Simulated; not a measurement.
Consider the ligand exchange at the Si–S bond: `N[Si@H](F)S[Si@@H](N)O` + CH₃NH₂ → `CN[SiH](N)O` + `N[SiH](F)S`.

Gas-phase electronic energies from the program, PBE0-D4/def2-TZVP geometries. CCSD(T)/CBS adds triple-zeta CCSD(T) − MP2 to the extrapolated MP2 energy (def2 sets, frozen cores). DFT in def2-TZVPP. One conformer a species, not always the lowest.

`N[Si@H](F)S[Si@@H](N)O`:

Cartesian coordinates in Å:
```
N 0.523 -1.057 -2.705
Si -0.166 -0.154 -1.451
O -1.058 -1.111 -0.488
S 1.402 0.768 -0.234
Si 0.351 1.219 1.521
N -0.387 -0.215 2.146
F -0.891 2.196 1.294
H 0.677 -0.653 -3.613
H 1.081 -1.878 -2.545
H -0.925 0.946 -2.085
H -1.015 -0.907 0.467
H 1.278 1.917 2.439
H 0.228 -0.976 2.398
H -1.098 -0.093 2.855
```

CH₃NH₂:

Cartesian coordinates in Å:
```
C 0.170 -0.312 -0.443
N -0.548 0.329 0.645
H 1.213 0.012 -0.575
H -0.357 -0.129 -1.382
H 0.175 -1.393 -0.287
H -0.573 1.332 0.514
H -0.081 0.162 1.528
```

`CN[SiH](N)O`:

```xyz
13

C     0.248   -1.762   -0.723
N    -0.492   -0.886    0.154
Si   -0.039    0.673    0.651
N     0.544    1.519   -0.708
O    -1.418    1.205    1.386
H     0.781   -2.557   -0.186
H     0.990   -1.180   -1.272
H    -0.406   -2.237   -1.463
H    -1.235   -1.333    0.666
H     1.073    0.807    1.638
H     1.253    2.227   -0.618
H     0.009    1.618   -1.555
H    -1.308    1.906    2.029
```

`N[SiH](F)S`:

```xyz
8

N    -0.892    1.029    0.288
Si    0.438    0.012    0.073
F     1.258    0.212   -1.288
S    -0.330   -1.965    0.024
H    -0.807    1.938    0.709
H    -1.750    0.916   -0.226
H     1.408    0.292    1.151
H     0.677   -2.434   -0.731
```

```tsv
level	ΔE (kcal/mol)
ωB97X-V	2.1
SCS-MP2/def2-TZVPP	1.4
MP2/def2-QZVPP	3.0
CCSD/CBS(def2)	1.1
```

(1) What does CCSD(T)/CBS give? (Estimate.)

Largest T1 diagnostic among the species: 0.012.

Answers

(1) The calculation gave: +2.4 kcal/mol. The listed levels differ from it by -0.3, -1.0, 0.6, -1.3 kcal/mol.

From PBE to PBE0 (25 % exact exchange), in def2-TZVPP and without D4, ΔE moves by −0.9 kcal/mol. The D4 term adds +2.3 kcal/mol with B3LYP and +1.3 kcal/mol with PBE0; it sums over pairs of atoms, weighted by their polarisabilities, and B3LYP, whose exchange is more repulsive, gets the larger term.

B3LYP here is the variant with VWN-RPA as its local correlation; programs differ in this.

CCSD(T)/CBS has its own doubt, a few kJ/mol and more with outer-core shells, so smaller differences from it don't rank the levels.

Wall-clock times of runs on species here (7 to 14 atoms): PBE0-D4/def2-TZVPP single point (4 runs), 1.1 to 5.5 s each on 2 to 4 threads, plus one NVIDIA H100 GPU for one of the runs; MP2/def2-QZVPP single point (4 runs), 4.9 to 30 s each on 2 to 4 threads, plus one NVIDIA H100 GPU for one of the runs; PBE0-D4/def2-TZVP relaxation (4 runs), 4.4 to 45 s each on 2 to 4 threads, plus one NVIDIA H100 GPU for one of the runs; PBE0-D4/def2-TZVP vibrational analysis (2 runs), 25 to 95 s each on 2 threads. They ran on various AMD EPYC and Arm Neoverse processors (where recorded). Some hosts and some GPUs were shared with other jobs. The program was a development build.
